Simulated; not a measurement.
The tennessine ion Ts5+, 112 electrons, occupied as [Rn] 5f14 6d10 7s1 7p1 (not the ground configuration). All-electron calculation, scalar-relativistic Kohn-Sham, PBE, spin-polarised, spherical densities, finite nucleus; open shells are filled with parallel spins first (spin-orbit coupling, left out, can overturn this in heavy ions); Fermi nuclear charge, rms radius 6.13 fm (estimated from 0.836 A^(1/3) + 0.57 fm). Program: a radial shooting solver on a logarithmic mesh with Libxc functionals.

Normalised radial functions P(r) = r R(r), r in bohr:

```
   r/bohr * 5f down (the largest magnitude, 1.41, reaches the edge; | marks zero)
0.0007919                             *
0.0009219                             *
 0.001082                             *
  0.00126                             *
 0.001466                             *
 0.001707                             *
 0.002003                             *
 0.002332                             *
 0.002715                             *
  0.00316                             *
 0.003709                             *
 0.004318                             *
 0.005026                             *
 0.005852                             *
 0.006867                             *
 0.007994                             *
 0.009307                             *
  0.01083                             *
  0.01271                             *
   0.0148                             *
  0.01723                             *
  0.02006                             *
  0.02354                             *
   0.0274                             *
   0.0319                             |*
  0.03714                             |*
  0.04359                             | *
  0.05074                             |  *
  0.05907                             |   *
  0.06877                             |     *
   0.0807                             |       *
  0.09395                             |         *
   0.1094                             |            *
   0.1273                             |              *
   0.1494                             |               *
   0.1739                             |               *
   0.2025                             |            *
   0.2357                             |       *
   0.2766                             |*
   0.3221                     *       |
   0.3749             *               |
   0.4365      *                      |
   0.5122  *                          |
   0.5963  *                          |
   0.6942     *                       |
   0.8081          *                  |
   0.9483               *             |
    1.104                    *        |
    1.285                        *    |
    1.496                          *  |
    1.756                            *|
    2.044                             *
     2.38                             *
     2.77                             *
    3.251                             *
    3.785                             *
    4.406                             *
    5.129                             *
    6.019                             *
    7.007                             *
```

5f down: eigenvalue -193.20 eV, 1 radial node at r = 0.279 bohr, <r> = 0.625 bohr, 90 % of the charge inside 0.930 bohr.

Timing: the calculation behind this took 0.5 s (wall time) on one thread (processor not recorded).
